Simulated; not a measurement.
Reactions of C2H9BGe, SMILES `B[CH](C)[GeH3]`.

Computed with an electronic-structure code on PBE0-D4/def2-TZVP structures; ΔE is electronic, products minus reactants. CCSD(T)/CBS adds triple-zeta CCSD(T) − MP2 to the extrapolated MP2 energy (def2 sets, frozen cores). This one scheme is used for every species. DFT in def2-TZVPP. Elements past krypton have def2 core potentials. For Br, Ga, Ge, I, Sn outer-core shells are correlated without core-valence functions, which leaves a few kJ/mol of doubt a bond. Scalar relativity is left out up to krypton. One conformer a species, not always the lowest. Close contacts that the SMILES don't draw, and that count in the energies: Cl···B 2.13 Å in `BC(C)Cl`.

```json
{"reaction": "`B[CH](C)[GeH3]` + `[OH][Sn]([F])([F])[F]` → `C[O][Sn]([F])([F])[F]` + `B[CH2][GeH3]`", "CCSD/CBS(def2) (kJ/mol)": "48", "r2SCAN-D4 (kJ/mol)": "47", "B2PLYP (kJ/mol)": "42", "PBE-D4 (kJ/mol)": "50"}
{"reaction": "`B[CH](C)[GeH3]` + `[OH][GeH2][F]` → `B[O][GeH2][F]` + `C[CH2][GeH3]`", "CCSD/CBS(def2) (kJ/mol)": "-119", "r2SCAN-D4 (kJ/mol)": "-113", "B2PLYP (kJ/mol)": "-124", "PBE-D4 (kJ/mol)": "-107"}
{"reaction": "`B[CH](C)[GeH3]` + HBr → `B[CH]([GeH3])Br` + CH₄", "CCSD/CBS(def2) (kJ/mol)": "5", "r2SCAN-D4 (kJ/mol)": "4", "B2PLYP (kJ/mol)": "0", "PBE-D4 (kJ/mol)": "4"}
{"reaction": "`B[CH](C)[GeH3]` + `FC[SiH2]CBr` → `BC[SiH2]CF` + `C[CH]([GeH3])Br`", "CCSD/CBS(def2) (kJ/mol)": "-12", "r2SCAN-D4 (kJ/mol)": "-10", "B2PLYP (kJ/mol)": "-12", "PBE-D4 (kJ/mol)": "-6"}
{"reaction": "`B[CH](C)[GeH3]` + `BC(C)Cl` → `B[CH](Cl)[GeH3]` + `BC(C)C`", "CCSD/CBS(def2) (kJ/mol)": "24", "r2SCAN-D4 (kJ/mol)": "37", "B2PLYP (kJ/mol)": "28", "PBE-D4 (kJ/mol)": "40"}
{"reaction": "`B[CH](C)[GeH3]` + `S[CH2][ZnH]` → `CS[CH2][ZnH]` + `B[CH2][GeH3]`", "CCSD/CBS(def2) (kJ/mol)": "-7", "r2SCAN-D4 (kJ/mol)": "-9", "B2PLYP (kJ/mol)": "-9", "PBE-D4 (kJ/mol)": "-6"}
{"reaction": "`B[CH](C)[GeH3]` + `O[SiH](O)[SiH3]` → `BO[SiH](O)[SiH3]` + `C[CH2][GeH3]`", "CCSD/CBS(def2) (kJ/mol)": "-118", "r2SCAN-D4 (kJ/mol)": "-112", "B2PLYP (kJ/mol)": "-121", "PBE-D4 (kJ/mol)": "-105"}
{"reaction": "`B[CH](C)[GeH3]` + HI → `BI` + `C[CH2][GeH3]`", "CCSD/CBS(def2) (kJ/mol)": "-54", "r2SCAN-D4 (kJ/mol)": "-49", "B2PLYP (kJ/mol)": "-56", "PBE-D4 (kJ/mol)": "-47"}
{"reaction": "`B[CH](C)[GeH3]` + ethylmethylamine → `BN(C)CC` + `C[CH2][GeH3]`", "CCSD/CBS(def2) (kJ/mol)": "-134", "r2SCAN-D4 (kJ/mol)": "-132", "B2PLYP (kJ/mol)": "-138", "PBE-D4 (kJ/mol)": "-131"}
{"reaction": "`B[CH](C)[GeH3]` + `[OH][GaH2]` → `B[O][GaH2]` + `C[CH2][GeH3]`", "CCSD/CBS(def2) (kJ/mol)": "-114", "r2SCAN-D4 (kJ/mol)": "-111", "B2PLYP (kJ/mol)": "-122", "PBE-D4 (kJ/mol)": "-104"}
```

(1) Give the CCSD(T)/CBS values in the same order. (An estimate is asked.)

Largest T1 diagnostic: 0.016, for `B[O][GaH2]`.

Results:

(1) The calculation gave: 50, -115, 4, -10, 30, -6, -115, -53, -134, -110 kJ/mol.

Wall times of runs on species here (2 to 15 atoms): PBE-D4/def2-TZVPP single point (26 runs), 0.3 to 12 s each on 2 to 4 threads; PBE0-D4/def2-TZVPP single point (26 runs), 0.25 to 10 s each on 2 to 4 threads; r2SCAN-D4/def2-TZVPP single point (26 runs), 0.6 to 12 s each on 2 to 4 threads; PBE0-D4/def2-TZVP relaxation (26 runs), 0.85 to 61 s each on 2 to 4 threads, plus one NVIDIA H100 GPU for 3 of the runs; CCSD(T)/def2-TZVPP single point (24 runs), 0.55 s to 14 min each on 2 to 4 threads, plus one NVIDIA H100 GPU for 4 of the runs; PBE0-D4/def2-TZVP vibrational analysis (21 runs), 1.7 s to 17 min each on 2 to 4 threads, plus one NVIDIA H100 GPU for one of the runs. They ran on various AMD EPYC, Arm Neoverse and Intel Xeon processors (where recorded). Some hosts and some GPUs were shared, so the times are rough. The program was a development build.
